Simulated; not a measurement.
Values are calculated unless marked as measured or tabulated.
Species: Lr IV. Configuration: [Rn] 5f13.75 6f0.25 (fractional occupations, a model configuration). Code: a radial shooting solver on a logarithmic mesh with Libxc functionals. Model: scalar-relativistic Kohn-Sham, BP86, spin-unpolarised, spherical densities, point nucleus.

Radial electron density D(r) = 4 pi r^2 rho(r):

```
   r/bohr * D(r) (the largest magnitude, 202, reaches the edge; | marks zero)
 0.002994 |                               *
 0.004156 |                                     *
 0.005769 |                                         *
 0.008073 |                                         *
  0.01121 |                                     *
  0.01556 |                                    *
   0.0216 |                                           *
  0.02998 |                                                      *
  0.04195 |                                                      *
  0.05824 |                                             *
  0.08085 |                                                  *
   0.1122 |                                                      *
    0.157 |                                      *
    0.218 |                                        *
   0.3026 |                                  *
   0.4201 |                *
   0.5879 |               *
   0.8161 |          *
    1.133 |     *
    1.573 |  *
    2.201 |*
    3.055 *
    4.241 *
    5.887 *
    8.238 *
    11.44 *
```

D(r) has 5 maxima, at r = 0.00661, 0.0358, 0.102, 0.244, 0.556 bohr, and minima at 0.0142, 0.0631, 0.176, 0.489 bohr, inside which lie 1.80, 10.66, 30.24, 63.34 electrons.

The calculation behind this took 0.36 s of wall time on one thread (processor not recorded).
